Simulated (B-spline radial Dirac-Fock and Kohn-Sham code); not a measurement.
Th⁴⁹⁺: scattering cross sections and density moments

System: Th⁴⁹⁺, configuration [Kr] 4d5.

The computed values come from a radial B-spline solver: relativistic Hartree-Fock (Dirac-Fock) wave functions, averaged over the configuration.

| Quantity | Value |
| --- | --- |
| Sum of ⟨r⟩ | 7.215 bohr |
| Sum of ⟨r²⟩ | 1.966 bohr² |
| Sum of ⟨1/r⟩ | 666.16 per bohr |
| Langevin diamagnetic susceptibility | -1.56 × 10⁻⁶ cm³/mol |
| Lamb shielding (α²/3)Σ⟨1/r⟩ | 11820 ppm |

Coherent scattering is the Thomson cross section weighted by f₀², without anomalous dispersion; incoherent scattering is Klein-Nishina weighted by S. The Lamb formula is the non-relativistic shielding expression. Electron correlation is left out. A dash stands where the photon energy is too low for the impulse approximation behind that column.

```
hν (keV)  coherent (b)  incoherent (b)  incoherent per electron (b)
       2          1108               –                            –
      10         907.9               –                            –
 17.4793         658.3           4.727                        0.115
      20         587.8           5.526                        0.135
     100         73.95           14.06                        0.343
     200         23.01           14.06                        0.343
     500         4.387           11.19                        0.273
    1000         1.168           8.456                        0.206
```

Incoherent scattering overtakes coherent scattering between 200 and 500 keV.
